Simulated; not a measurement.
Values are calculated unless marked as measured or tabulated.
Neutral meitnerium, 109 electrons, occupied as [Hg] 5f14 6p4 6d7 7s2 7p2 (a chosen configuration; the ground configuration is not known). Level of theory: Dirac Kohn-Sham, exchange-only LDA, spin-unpolarised, spherical densities, point nucleus; open shells fill j = l - 1/2 first (a radial shooting solver on a logarithmic mesh with Libxc functionals).

Normalised radial functions P(r) = r R(r) (large component), r in bohr:

r            6p3/2    6d3/2    7s1/2
0.0006463   0.0012   0.0000   0.0405
0.0008972   0.0022   0.0001   0.0475
0.001256    0.0041   0.0001   0.0549
0.001743    0.0072   0.0002   0.0616
0.002439    0.0129   0.0005   0.0668
0.003413    0.0225   0.0010   0.0681
0.004738    0.0381   0.0021   0.0627
0.00663     0.0632   0.0045   0.0467
0.009203    0.0991   0.0093   0.0182
0.01288     0.1466   0.0195  -0.0239
0.01788     0.1940   0.0386  -0.0687
0.02502     0.2172   0.0734  -0.0964
0.03501     0.1702   0.1267  -0.0739
0.0486      0.0213   0.1863   0.0111
0.068      -0.1946   0.2133   0.1144
0.0944     -0.2904   0.1381   0.1153
0.1321     -0.0677  -0.0721  -0.0469
0.1848      0.3273  -0.2746  -0.1831
0.2566      0.3115  -0.1956  -0.0260
0.3591     -0.2784   0.1978   0.2398
0.4985     -0.5606   0.4284   0.0973
0.6975      0.0958   0.0890  -0.3151
0.9761      0.9151  -0.5371  -0.2741
1.355       0.9923  -0.8598   0.2669
1.896       0.5355  -0.7344   0.7050
2.632       0.1618  -0.4180   0.6722
3.683       0.0241  -0.1601   0.3742
5.113       0.0016  -0.0412   0.1299
7.155       0.0000  -0.0059   0.0245
10.01       0.0000  -0.0004   0.0022
13.9        0.0000  0.0000   0.0001

6p3/2: eigenvalue -50.054 eV, 4 radial nodes at r = 0.0503, 0.140, 0.312, 0.674 bohr, <r> = 1.30 bohr, 90 % of the charge inside 1.86 bohr. 6d3/2: eigenvalue -11.694 eV, 3 radial nodes at r = 0.120, 0.308, 0.733 bohr, <r> = 1.74 bohr, 90 % of the charge inside 2.61 bohr. 7s1/2: eigenvalue -10.269 eV, 6 radial nodes at r = 0.0108, 0.0470, 0.122, 0.264, 0.539, 1.17 bohr, <r> = 2.51 bohr, 90 % of the charge inside 3.65 bohr.

The run behind this took 0.34 s on one thread (processor not recorded).
